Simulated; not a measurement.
Values are calculated unless marked as measured or tabulated.
Tc15+, 28 electrons, occupied as [Ne] 3s2 3p5.75 3d10 4s0.25 (fractional occupations, a model configuration).

Level of theory: scalar-relativistic Kohn-Sham, r2SCAN, spin-unpolarised, spherical densities, finite nucleus; meta-GGA in the generalised Kohn-Sham scheme; Fermi nuclear charge, rms radius 4.4112 fm (a radial shooting solver on a logarithmic mesh with Libxc functionals).

Energy parts (eV):
| part | energy |
|---|---|
| total | -114335.033 |
| kinetic | 118128.608 |
| electron-nucleus | -265378.889 |
| Hartree | 36119.334 |
| exchange-correlation | -3204.086 |

Orbitals (lengths in bohr, moments of r in powers of bohr; <r^-3> diverges for s and p1/2; r(90%) holds 90 % of the orbital's charge):
| orbital | occ. | eigenvalue (eV) | r(90%) | <r> | <r^-3> |
|---|---|---|---|---|---|
| 1s | 2 | -21274.63 | 0.0614 | 0.03428 | - |
| 2s | 2 | -3347.070 | 0.231 | 0.1493 | - |
| 2p | 6 | -3031.077 | 0.212 | 0.1302 | 2777 |
| 3s | 2 | -861.4087 | 0.603 | 0.4095 | - |
| 3p | 5.75 | -756.0647 | 0.614 | 0.4088 | 485.0 |
| 3d | 10 | -587.1900 | 0.611 | 0.3867 | 65.83 |
| 4s | 0.25 | -350.7744 | 1.28 | 0.9052 | - |
| 4p | 0 | -315.7142 | 1.35 | 0.9441 | 119.7 |
| 4d | 0 | -261.8086 | 1.46 | 1.004 | 15.38 |
| 4f | 0 | -209.2862 | 1.54 | 1.044 | 2.287 |
| 5s | 0 | -192.1825 | 2.19 | 1.574 | - |

The highest occupied level is 4s at -350.77 eV. The density falls to 0.001 e/bohr^3 at r = 1.57 bohr.

Run time: the run behind this took 0.07 s (wall time) on one thread (processor not recorded).
